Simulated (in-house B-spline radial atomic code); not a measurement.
Inner levels of lawrencium as electrons are removed. A shift is the extra binding of the orbital against the neutral atom ([Rn] 5f14 7s2 7p1). Computed with a radial B-spline atomic code at the basis-set limit: non-relativistic Hartree-Fock, average of the configuration, point nuclei.

This level leaves out relativity, spin-orbit splitting included, which matters for heavy ions.

```
  ion      configuration  shift of 3d (eV)  shift of 2p (eV)  shift of 2s (eV)  radius of 3d (bohr)  radius of 2p (bohr)  radius of 2s (bohr)  Σ<r²> (bohr²)  change of density at nucleus (bohr⁻³)
Lr60+           [Kr] 4d7           3247.02           3335.36           3332.41              0.12111             0.051479             0.061076         1.7086                                 283.39
Lr61+           [Kr] 4d6            3352.7           3451.55            3447.5              0.12099              0.05147             0.061067         1.6139                                 401.15
Lr62+           [Kr] 4d5           3459.23           3568.81           3563.63              0.12086             0.051461             0.061058         1.5208                                 520.53
Lr63+           [Kr] 4d4                 ?                 ?                 ?                    ?                    ?                    ?              ?                                      ?
Lr64+           [Kr] 4d3           3674.85           3806.53              3799              0.12059             0.051443             0.061039         1.3394                                 764.29
Lr65+           [Kr] 4d2           3783.93           3926.98           3918.23              0.12046             0.051434             0.061029          1.251                                 888.64
Lr66+           [Kr] 4d1           3893.86            4048.5            4038.5              0.12032             0.051424             0.061019         1.1641                                1014.64
Lr67+  [Ar] 3d10 4s2 4p6           4004.63           4171.08            4159.8              0.12018             0.051415             0.061008         1.0787                                 1142.3
Lr68+  [Ar] 3d10 4s2 4p5            4111.2           4288.78           4275.86              0.12006             0.051407             0.060997        0.98728                                1275.88
Lr69+  [Ar] 3d10 4s2 4p4           4218.41           4407.31           4392.71              0.11994             0.051397             0.060985        0.89703                                1410.94
Lr70+  [Ar] 3d10 4s2 4p3           4326.27           4526.64           4510.35              0.11981             0.051388             0.060973        0.80797                                1547.48
Lr71+  [Ar] 3d10 4s2 4p2                 ?                 ?                 ?                    ?                    ?                    ?              ?                                      ?
Lr72+  [Ar] 3d10 4s2 4p1           4543.91           4767.76           4747.97              0.11957             0.051369             0.060948        0.63332                                1825.01
Lr73+      [Ar] 3d10 4s2                 ?                 ?                 ?                    ?                    ?                    ?              ?                                      ?
Lr74+      [Ar] 3d10 4s1           4761.73              5008           4983.29              0.11932              0.05135             0.060931        0.46006                               -1519.51
```

**Question.** Fill in the row of Lr63+.

**Answer.** shift of 3d (eV): 3566.61; shift of 2p (eV): 3687.14; shift of 2s (eV): 3680.8; radius of 3d (bohr): 0.12072; radius of 2p (bohr): 0.051452; radius of 2s (bohr): 0.061048; Σ<r²> (bohr²): 1.4293; change of density at nucleus (bohr⁻³): 641.58.

**Question.** Fill in the row of Lr71+.

**Answer.** shift of 3d (eV): 4434.77; shift of 2p (eV): 4646.8; shift of 2s (eV): 4628.77; radius of 3d (bohr): 0.11969; radius of 2p (bohr): 0.051378; radius of 2s (bohr): 0.06096; Σ<r²> (bohr²): 0.72007; change of density at nucleus (bohr⁻³): 1685.51.

**Question.** Fill in the row of Lr73+.

**Answer.** shift of 3d (eV): 4653.69; shift of 2p (eV): 4889.54; shift of 2s (eV): 4867.95; radius of 3d (bohr): 0.11944; radius of 2p (bohr): 0.051359; radius of 2s (bohr): 0.060935; Σ<r²> (bohr²): 0.54769; change of density at nucleus (bohr⁻³): 1966.

Time and hardware: 16 timed runs behind this took 0.04 to 0.22 s of wall time each (median 0.06 s), on one thread (processor not recorded).
